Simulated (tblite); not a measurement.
Species: C8H6F (doublet state).
Numbering: `[F:1][C:2]1=[CH:3][C@@H:4]2[C@@H:5]3[CH:6]=[C:7][C@H:8]1[C@H:9]23` (hydrogens: H10 on C3; H11 on C4; H12 on C5; H13 on C6; H14 on C8; H15 on C9)

Structure optimised with GFN2-xTB, isolated species. This method treats the open shell by occupation alone, without spin polarisation.

**Question.** Give the optimised bond lengths and angles.

**Answer.** 
```
  bond  length (pm)   order
 F1–C2        133.8  single
 C2=C3        133.4  double
 C3–C4        146.6  single
 C4–C5        154.6  single
 C5–C6        148.1  single
 C6=C7        132.0  double
 C7–C8        150.2  single
 C8–C9        153.8  single
 C2–C8        150.6  single
 C4–C9        150.0  single
 C5–C9        151.1  single
C3–H10        107.4  single
C4–H11        108.0  single
C5–H12        108.0  single
C6–H13        107.2  single
C8–H14        108.5  single
C9–H15        107.7  single
```

Orders are formal, as drawn. A selection of angles:
```
   angle  degrees
F1–C2–C3    126.3
F1–C2–C8    120.4
C3–C2–C8    112.8
C2–C3–C4    109.1
C3–C4–C5    120.1
C3–C4–C9    107.8
C5–C4–C9     59.4
C4–C5–C6    119.3
C4–C5–C9     58.8
C6–C5–C9    107.4
C5–C6–C7    108.2
C6–C7–C8    114.3
C7–C8–C9    101.4
C2–C8–C7     98.7
C2–C8–C9    102.3
C4–C9–C8    104.5
C4–C9–C5     61.8
C5–C9–C8    104.6
```

Torsions: F1–C2–C3–C4 -178° (antiperiplanar); C2–C3–C4–C5 58° (synclinal); C3–C4–C5–C6 0° (synperiplanar); C4–C5–C6–C7 -59° (synclinal); C5–C6–C7–C8 10° (synperiplanar); C6–C7–C8–C9 -19° (synperiplanar); C7–C8–C9–C4 83° (synclinal); F1–C2–C8–C7 85° (synclinal); C3–C4–C9–C8 16° (synperiplanar); C4–C5–C9–C8 99° (anticlinal).

The 3-membered ring C4–C5–C9 has internal angles of 58.8° to 61.8°. The 10 C–C bonds span 1.320 Å (C6=C7, drawn double) to 1.546 Å (C4–C5, drawn single), a spread of 0.226 Å. The 5-membered ring C2–C3–C4–C9–C8 has internal angles of 102.3° to 112.8°; it is puckered, 0.08 Å rms from its mean plane, widest ring torsion 18°. C7 (carbon bonded to 2 C) is bent (angle 114.3°). C6 (carbon bonded to 2 C and H) is planar (angles 128.4°, 123.3° and 108.2°, sum 359.9°, 0.02 Å off the plane of its three neighbours). C2 (carbon bonded to 2 C and F) is planar (angles 126.3°, 120.4° and 112.8°, sum 359.5°, 0.05 Å off the plane of its three neighbours). C3 (carbon bonded to 2 C and H) is planar (angles 126.7°, 124.2° and 109.1°, sum 360.0°, 0.00 Å off the plane of its three neighbours).

Point group: C1 (no symmetry element, even within 0.4 Å). Its GFN2-xTB frequencies are all real (lowest 162 cm⁻¹).

Hardware: one thread, Arm Neoverse V2 (aarch64), shared host with 32 logical CPUs at a one-minute load of 12. Cost: 0.16 s wall. That covers the optimisation of the geometry.

One conformer stands for the species.

The numbers are calculated, not measured.
